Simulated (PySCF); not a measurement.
# From orbital energies to the Hartree-Fock energy

System: propane (C3H8), singlet, geometry from GFN2-xTB. Level: DF-HF/d-aug-cc-pVDZ (PySCF). Sums are taken with unrounded values, so a last digit can differ.

Occupied orbital energies (Eh, each doubly occupied): -11.22078, -11.21339, -11.21335, -1.05616, -0.92635, -0.79909, -0.62662, -0.59779, -0.54995, -0.53136, -0.47412, -0.47146, -0.46892. One-electron energy -322.15948 Eh, nuclear repulsion 82.95276 Eh.

Work out the total energy, and say why twice the sum of orbital energies isn't the electronic energy.

Twice the sum of the occupied levels is -80.29866 Eh. It holds the one-electron energy once and the electron-electron energy twice, since each pair is counted from both sides: 2Σε = E1 + 2 E2. So E2 = (-80.29866 - (-322.15948))/2 = 120.93041 Eh, and E = E1 + E2 + E_nuc = -118.27631 Eh. PySCF's converged energy is -118.27630 Eh.
